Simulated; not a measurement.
All-electron atom: Sg III in [Rn] 5f14 6d3 7p1 (not the ground configuration). Method: Dirac Kohn-Sham, PBE, spin-unpolarised, spherical densities, point nucleus; open shells are shared between the two j in proportion to 2j + 1; computed with a radial shooting solver on a logarithmic mesh with Libxc functionals.

Normalised radial functions P(r) = r R(r) (large component), r in bohr:

r           5f5/2    7p1/2
0.001706   0.0000   0.0154
0.002349   0.0000   0.0200
0.003261   0.0000   0.0263
0.004491   0.0000   0.0345
0.006184   0.0001   0.0449
0.008516   0.0003   0.0572
0.01173    0.0008   0.0696
0.01615    0.0023   0.0776
0.02224    0.0067   0.0731
0.03063    0.0184   0.0455
0.04218    0.0477  -0.0103
0.05809    0.1133  -0.0774
0.08064    0.2433  -0.1049
0.111      0.4354  -0.0349
0.1529     0.6211   0.0992
0.2106     0.6218   0.1356
0.29       0.2515  -0.0322
0.3994    -0.4349  -0.2029
0.55      -1.0421  -0.0735
0.7575    -1.1771   0.2394
1.043     -0.8821   0.3013
1.437     -0.4771  -0.0281
1.978     -0.1866  -0.4677
2.746     -0.0479  -0.6657
3.782     -0.0076  -0.5133
5.208     -0.0006  -0.2279
7.172     0.0000  -0.0521
9.877     0.0000  -0.0049

5f5/2: eigenvalue -51.109 eV, 1 radial node at r = 0.329 bohr, <r> = 0.851 bohr, 90 % of the charge inside 1.31 bohr. 7p1/2: eigenvalue -16.538 eV, 5 radial nodes at r = 0.0401, 0.121, 0.277, 0.594, 1.41 bohr, <r> = 3.11 bohr, 90 % of the charge inside 4.47 bohr.

Run time: the run behind this took 0.33 s of wall time on one thread (processor not recorded).
